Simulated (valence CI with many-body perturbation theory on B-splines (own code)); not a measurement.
Results of a calculation; reference values are marked as such.
# Hyperfine factors and g values of No LIII

Method: configuration interaction combined with many-body perturbation theory (CI+MBPT): four valence electrons over a frozen Dirac-Fock core [Kr] 4d10, a basis of 7 s, 7 p, 7 d, 7 f, 4 g, 2 h functions for each j, with the one-electron correlation potential Σ1 (screened to all orders), the two-electron term Σ2, the three-electron term Σ3, Breit, model QED; selected single and double excitations, second order for the rest, scaled by the run's own slope (own B-spline code, finite nucleus).

The last digits are not significant, and no measured levels were compared; by estimate large intervals hold to a few tenths of a per cent, small ones and those within an open d or f shell to about a per cent. The list stops below the first excitations out of the core.

A/g_I is the dipole constant over the nuclear g factor μ/I (μ in nuclear magnetons, uniformly magnetised nucleus), B/Q the quadrupole constant per barn. Both hold the static response of the core; the bare values leave it out. Large factors of s and p1/2 electrons are usually good to 5 to 10 %; those of open d and f shells near neutrality can be off by tens of per cent, and small factors of p3/2, d and f electrons come from cancelling terms and can be off by a factor of two or in sign, in half-filled shells by more. B is blank for J = 1/2, where it vanishes, and for nearly pure S terms. Energies count from the lowest level. Levels with J = 0 are left out.

Levels are named by their leading jj configuration (3d3/2^4 stands for four electrons in 3d with j = 3/2), which in mixed levels can hold well under half, so a name can repeat and another be missing. Letters in brackets count levels of one name in rising energy.

```
                    Level  E (cm⁻¹)      g  A/g_I (MHz)  A/g_I bare  B/Q (MHz/b)  B/Q bare
            (4f5/2^4) J=4         0  0.777        20200       19600       -15300    -14000
            (4f5/2^4) J=2     51872  0.853        19300       19200        13100     12000
  (4f5/2^3 4f7/2) J=5 [a]    175730  0.942        15400       15400       -10700     -9850
  (4f5/2^3 4f7/2) J=4 [a]    206000  0.947        16100       16300       -14400    -13100
  (4f5/2^3 4f7/2) J=1 [a]    218260  0.262        37700       35400         3020      2710
  (4f5/2^3 4f7/2) J=6 [a]    222100  0.964        15200       15400         -445      -504
      (4f5/2^3 4f7/2) J=7    230260  0.980        14900       15200        10500      9310
  (4f5/2^3 4f7/2) J=3 [a]    232640  0.948        16100       16400       -13400    -12200
      (4f5/2^3 4f7/2) J=8    235620  0.993        14700       15100        21700     19300
  (4f5/2^3 4f7/2) J=2 [a]    236210  0.776        20900       20400        -6470     -5770
  (4f5/2^3 4f7/2) J=3 [b]    243020  1.064        11800       12400        15800     14300
  (4f5/2^3 4f7/2) J=2 [b]    255210  1.297         5660        7290        -6100     -5790
  (4f5/2^3 4f7/2) J=5 [b]    275230  1.046        12800       13400         2890      2290
  (4f5/2^3 4f7/2) J=4 [b]    306260  1.109        10900       11700        21100     18900
  (4f5/2^3 4f7/2) J=1 [b]    329780  1.492        -3000       -1010         5550      4980
  (4f5/2^3 4f7/2) J=4 [c]    351100  1.083        11800       12500         4300      3760
  (4f5/2^3 4f7/2) J=6 [b]    355960  1.047        13000       13700        21600     19300
  (4f5/2^3 4f7/2) J=5 [c]    378800  1.109        11600       12500        33200     30100
(4f5/2^2 4f7/2^2) J=6 [a]    381030  1.010        13000       13400        -5240     -4820
  (4f5/2^3 4f7/2) J=2 [c]    381590  1.253         5590        6860        15200     13800
  (4f5/2^3 4f7/2) J=3 [c]    381680  1.141         9710       10600         2720      2320
(4f5/2^2 4f7/2^2) J=7 [a]    406230  1.044        12600       13100         2100      1740
(4f5/2^2 4f7/2^2) J=8 [a]    418010  1.057        12400       13000        11000      9660
(4f5/2^2 4f7/2^2) J=4 [a]    424740  0.995        14500       14900       -14000    -12600
(4f5/2^2 4f7/2^2) J=5 [a]    428230  1.071        11200       11800        -4560     -4310
(4f5/2^2 4f7/2^2) J=2 [a]    433120  0.976        14700       14900         2780      2410
(4f5/2^2 4f7/2^2) J=3 [a]    436480  0.957        15100       15300       -10800     -9750
(4f5/2^2 4f7/2^2) J=1 [a]    446500  1.007        14300       14800        -1840     -1720
(4f5/2^2 4f7/2^2) J=2 [b]    450010  1.308         3620        5050         1220      1100
    (4f5/2^2 4f7/2^2) J=9    451940  1.030        13100       13600        31900     28700
(4f5/2^2 4f7/2^2) J=8 [b]    456340  1.008        13700       14000        16800     15300
(4f5/2^2 4f7/2^2) J=4 [b]    460000  1.197         7230        8250         3010      2450
(4f5/2^2 4f7/2^2) J=5 [b]    468370  1.035        13500       14000        -4690     -4240
(4f5/2^2 4f7/2^2) J=6 [b]    470000  1.029        13100       13600          355       287
(4f5/2^2 4f7/2^2) J=2 [c]    470530  0.725        23500       23000         1340      1400
(4f5/2^2 4f7/2^2) J=4 [c]    479290  1.059        10800       11200        15500     14100
(4f5/2^2 4f7/2^2) J=3 [b]    480810  1.135         8930        9680         9290      8420
(4f5/2^2 4f7/2^2) J=7 [b]    481040  1.036        13300       13800         9930      8960
```

The calculation behind this took 2.2 min of wall time on one thread of Intel Xeon at 2.3 GHz. The host was shared, so the time is rough.
